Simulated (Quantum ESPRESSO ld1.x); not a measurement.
Input (ld1.x (Quantum ESPRESSO 7.5)):

```
 &input
    atom='Co',
    iswitch=1,
    rel=1,
    dft='RXC-VWN',
    config='[Ar] 3d7 4s2',
    verbosity='high',
    prefix='ld1',
    max_out_wfc=37,
    file_charge='ld1.rho',
 /
```

Output:

```
     Program LD1 v.7.5 starts

     --------------------------- All-electron run ----------------------------

     scalar relativistic calculation

     atomic number is 27.00
     dft =RXC-VWN   lsd =0 sic =0 latt =0  beta=0.20 tr2=1.0E-14
     Exchange-correlation= RXC-VWN
                           (   3   2   0   0   0   0   0)
     mesh =1989 r(mesh) = 100.29974 a.u. xmin = -8.00 dx = 0.00800
     1 Ry =  13.60569312 eV, c = 137.03599908

     n l     nl                  e(Ry)          e(Ha)          e(eV)
     1 0     1S 1( 2.00)    -555.360855400    -277.680427700  -7556.0693711
     2 0     2S 1( 2.00)     -65.802996054     -32.901498027   -895.2953709
     2 1     2P 1( 6.00)     -56.489958266     -28.244979133   -768.5850367
     3 0     3S 1( 2.00)      -7.471397517      -3.735698759   -101.6535418
     3 1     3P 1( 6.00)      -4.810647498      -2.405323749    -65.4521936
     3 2     3D 1( 7.00)      -0.623803721      -0.311901860     -8.4872820
     4 0     4S 1( 2.00)      -0.416311369      -0.208155685     -5.6642047

     final scf error:  1.3E-15 reached in  25 iterations

     Etot =   -2779.326339 Ry,   -1389.663170 Ha,  -37814.661261 eV

     Ekin =    2809.517821 Ry,    1404.758911 Ha,   38225.437297 eV
     Encl =   -6661.079399 Ry,   -3330.539700 Ha,  -90628.602172 eV
     Eh   =    1183.723968 Ry,     591.861984 Ha,   16105.385046 eV
     Exc  =    -111.488729 Ry,     -55.744364 Ha,   -1516.881432 eV

     normalization and overlap integrals

     s(1S/1S) =  1.000000  <r> =   0.0564  <r2> =    0.0043  r(max) =   0.0370
     s(1S/2S) = -0.003422
     s(1S/3S) = -0.001269
     s(1S/4S) = -0.000319
     s(2S/2S) =  1.000000  <r> =   0.2563  <r2> =    0.0776  r(max) =   0.2136
     s(2S/3S) = -0.000727
     s(2S/4S) = -0.000179
     s(2P/2P) =  1.000000  <r> =   0.2254  <r2> =    0.0624  r(max) =   0.1721
     s(2P/3P) = -0.000578
     s(3S/3S) =  1.000000  <r> =   0.7760  <r2> =    0.6961  r(max) =   0.6704
     s(3S/4S) = -0.000104
     s(3P/3P) =  1.000000  <r> =   0.8175  <r2> =    0.7900  r(max) =   0.6758
     s(3D/3D) =  1.000000  <r> =   1.0705  <r2> =    1.5538  r(max) =   0.6651
     s(4S/4S) =  1.000000  <r> =   2.8718  <r2> =    9.6250  r(max) =   2.2983

     ------------------------ End of All-electron run ------------------------
```

Run on one thread of a shared host, so times are rough (Intel(R) Xeon(R) Processor @ 2.60GHz): 0.73 s of CPU time, 0.79 s wall, 25 iterations on 1989 mesh points.
